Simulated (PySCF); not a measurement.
Dipole moment (D) of eight silicon and germanium compounds: PBE beside HF, computed with PySCF for isolated molecules in the bases named; differences from unrounded values. The eight are the first of their class met in an unordered collection, after screening for sound electronic states; none was chosen by its value, except that the dipole had to exceed 0.05 D. Each molecule has one DFT geometry for both levels.

```json
[
 {"molecule": "Si(Cl)2(F)(SiH3) (Cl2FH3Si2), SMILES F[Si]([SiH3])(Cl)Cl", "basis": "def2-TZVP", "HF": "2.02", "PBE": "1.71", "difference": "-0.30"},
 {"molecule": "C3H9NSi2, SMILES CC1=NC[SiH2][SiH2]1", "basis": "def2-TZVP", "HF": "1.12", "PBE": "0.38", "difference": "-0.74"},
 {"molecule": "ClGeH5SSi, SMILES Cl[SiH2][S][GeH3]", "basis": "def2-TZVP", "HF": "1.36", "PBE": "(withheld)", "difference": "(withheld)"},
 {"molecule": "C₂H₅FOSi₂, SMILES [SiH2]1CC([Si@H]1F)=O", "basis": "def2-TZVP", "HF": "3.17", "PBE": "2.31", "difference": "-0.85"},
 {"molecule": "C₃H₅NOSi, SMILES O[Si@H]1C=CN=C1", "basis": "def2-TZVP", "HF": "1.20", "PBE": "1.33", "difference": "0.12"},
 {"molecule": "CH₆ClFOSi₂, SMILES C[SiH2][Si@](O)(F)Cl", "basis": "def2-TZVP", "HF": "1.71", "PBE": "(withheld)", "difference": "(withheld)"},
 {"molecule": "Si(CCH)2(F)(H) (C4H3FSi), SMILES F[SiH](C#C)C#C", "basis": "def2-TZVP", "HF": "2.26", "PBE": "1.96", "difference": "-0.29"},
 {"molecule": "C₂H₄ClFSi₂, SMILES Cl[SiH2]C#C[SiH2]F", "basis": "def2-TZVP", "HF": "0.24", "PBE": "(withheld)", "difference": "(withheld)"}
]
```

**Question.** Fill in the missing entries. (An estimate is asked for; the answer gives what the named calculation found.)

**Answer.** 
- CH₆ClFOSi₂, SMILES C[SiH2][Si@](O)(F)Cl, PBE: 1.72
- CH₆ClFOSi₂, SMILES C[SiH2][Si@](O)(F)Cl, difference: 0.01
- C₂H₄ClFSi₂, SMILES Cl[SiH2]C#C[SiH2]F, PBE: 0.25
- C₂H₄ClFSi₂, SMILES Cl[SiH2]C#C[SiH2]F, difference: 0.00
- ClGeH5SSi, SMILES Cl[SiH2][S][GeH3], PBE: 1.22
- ClGeH5SSi, SMILES Cl[SiH2][S][GeH3], difference: -0.14

PBE lies below HF in 5 and above it in 2 of the eight; the mean signed difference is -0.27 and the largest -0.85 D.
